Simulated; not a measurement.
Results of a calculation; reference values are marked as such.
Neutral thorium, 90 electrons, occupied as [Rn] 6d2 7s2.

Level of theory: scalar-relativistic Kohn-Sham, r2SCAN, spin-polarised, spherical densities, finite nucleus; open shells are filled with parallel spins first (spin-orbit coupling, left out, can overturn this in heavy ions); meta-GGA in the generalised Kohn-Sham scheme; Fermi nuclear charge, rms radius 5.7848 fm (a radial shooting solver on a logarithmic mesh with Libxc functionals).

Energy parts (hartree):
| part | energy |
|---|---|
| total | -26436.6301 |
| kinetic | 30783.5607 |
| electron-nucleus | -66638.7788 |
| Hartree | 9872.3846 |
| exchange-correlation | -453.7966 |

Orbitals (lengths in bohr, moments of r in powers of bohr; <r^-3> diverges for s and p1/2):
| orbital | occ. | eigenvalue (hartree) | <r> | <r^-3> | <1/r> |
|---|---|---|---|---|---|
| 1s down | 1 | -4043.771 | 0.01410 | - | 117.9 |
| 1s up | 1 | -4043.771 | 0.01410 | - | 117.9 |
| 2s up | 1 | -751.1956 | 0.05922 | - | 27.80 |
| 2s down | 1 | -751.1940 | 0.05922 | - | 27.80 |
| 2p up | 3 | -628.9278 | 0.05487 | 43300 | 23.49 |
| 2p down | 3 | -628.9266 | 0.05487 | 43300 | 23.49 |
| 3s up | 1 | -188.8090 | 0.1526 | - | 10.28 |
| 3s down | 1 | -188.8087 | 0.1526 | - | 10.28 |
| 3p up | 3 | -154.5389 | 0.1564 | 10440 | 9.053 |
| 3p down | 3 | -154.5385 | 0.1564 | 10440 | 9.053 |
| 3d up | 5 | -123.6395 | 0.1423 | 1179 | 8.411 |
| 3d down | 5 | -123.6385 | 0.1423 | 1179 | 8.411 |
| 4s up | 1 | -47.78521 | 0.3317 | - | 4.468 |
| 4s down | 1 | -47.78428 | 0.3317 | - | 4.468 |
| 4p up | 3 | -36.53695 | 0.3561 | 2707 | 3.958 |
| 4p down | 3 | -36.53622 | 0.3561 | 2707 | 3.957 |
| 4d up | 5 | -24.78415 | 0.3705 | 277.7 | 3.571 |
| 4d down | 5 | -24.78315 | 0.3705 | 277.7 | 3.571 |
| 4f up | 7 | -12.22241 | 0.3704 | 61.05 | 3.219 |
| 4f down | 7 | -12.22119 | 0.3704 | 61.05 | 3.219 |
| 5s up | 1 | -10.56414 | 0.6992 | - | 1.985 |
| 5s down | 1 | -10.55984 | 0.6993 | - | 1.985 |
| 5p up | 3 | -7.14198 | 0.7853 | 613.4 | 1.721 |
| 5p down | 3 | -7.13810 | 0.7856 | 613.1 | 1.721 |
| 5d up | 5 | -3.40368 | 0.9288 | 50.91 | 1.421 |
| 5d down | 5 | -3.40080 | 0.9290 | 50.87 | 1.420 |
| 6s up | 1 | -1.72521 | 1.551 | - | 0.8475 |
| 6s down | 1 | -1.71599 | 1.539 | - | 0.8549 |
| 6p up | 3 | -0.89621 | 1.897 | 99.66 | 0.6802 |
| 6p down | 3 | -0.86639 | 1.868 | 104.6 | 0.6927 |
| 7s up | 1 | -0.17898 | 3.978 | - | 0.3179 |
| 7s down | 1 | -0.14683 | 4.295 | - | 0.2904 |
| 6d up | 2 | -0.13112 | 3.084 | 4.056 | 0.4179 |
| 6d down | 0 | -0.08128 | 3.269 | 3.875 | 0.4031 |

The highest occupied level is 6d up at -3.568 eV. The electron density at the nucleus is 5.726e+06 e/bohr^3 (large components only). The density falls to 0.001 e/bohr^3 at r = 5.48 bohr. Summed over all electrons, <r^2> = 110.7 bohr^2, which gives a Langevin (diamagnetic) susceptibility term of -87.6 x 10^-6 cm^3/mol. The spin density at the nucleus is 13.34 e/bohr^3 (1s 0.25, 2s -0.97, 3s 0.08, 4s 1.28, 5s -0.49, 6s -22.91, 7s 36.10). For comparison, the ionisation energy in NIST's Atomic Spectra Database is 6.307 eV (measured). In exact Kohn-Sham theory the highest level is minus the ionisation energy, but local and semilocal functionals leave it too shallow, through self-interaction and a potential that decays too fast; potentials with the right tail come closer.

The calculation behind this took 0.29 s (wall time) on one thread (processor not recorded).
